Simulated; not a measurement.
Question: U25+, 67 electrons, occupied as [Kr] 4d10 4f14 5s2 5p5 (the NIST ground configuration). All-electron calculation, scalar-relativistic Kohn-Sham, SCAN, spin-polarised, spherical densities, finite nucleus; open shells are filled with parallel spins first (spin-orbit coupling, left out, can overturn this in heavy ions); meta-GGA in the generalised Kohn-Sham scheme; Fermi nuclear charge, rms radius 5.8571 fm. Program: a radial shooting solver on a logarithmic mesh with Libxc functionals. Some entries of the table are withheld. Estimate them.

| orbital | occ. | eigenvalue (eV) | <r> (bohr) |
|---|---|---|---|
| 1s up | 1 | -116684.5 | 0.01366 |
| 1s down | 1 | -116684.2 | 0.01366 |
| 2s up | 1 | -22370.95 | 0.05729 |
| 2s down | 1 | -22370.74 | 0.05729 |
| 2p up | 3 | -18701.42 | 0.05338 |
| 2p down | 3 | -18701.12 | 0.05338 |
| 3s up | 1 | -6125.836 | 0.1476 |
| 3s down | 1 | -6125.578 | 0.1476 |
| 3p up | 3 | -5102.064 | 0.1519 |
| 3p down | 3 | -5101.774 | 0.1519 |
| 3d up | 5 | -4210.891 | 0.1382 |
| 3d down | 5 | -4210.568 | 0.1382 |
| 4s up | 1 | -2015.572 | 0.3186 |
| 4s down | 1 | -2015.235 | 0.3186 |
| 4p up | 3 | -1677.608 | 0.3420 |
| 4p down | 3 | -1677.354 | 0.3420 |
| 4d up | 5 | -1336.021 | 0.3535 |
| 4d down | 5 | -1335.672 | 0.3534 |
| 4f up | 7 | (1) | 0.3458 |
| 4f down | 7 | (2) | 0.3457 |
| 5s up | 1 | -873.6989 | 0.6315 |
| 5s down | 1 | -870.3145 | 0.6301 |
| 5p up | 3 | (3) | 0.6864 |
| 5p down | 2 | (4) | 0.6865 |

Answer: 
(1) 4f up eigenvalue (eV): -976.4803
(2) 4f down eigenvalue (eV): -976.0263
(3) 5p up eigenvalue (eV): -756.8917
(4) 5p down eigenvalue (eV): -753.5196

The calculation behind this took 0.34 s of wall time on one thread (processor not recorded).
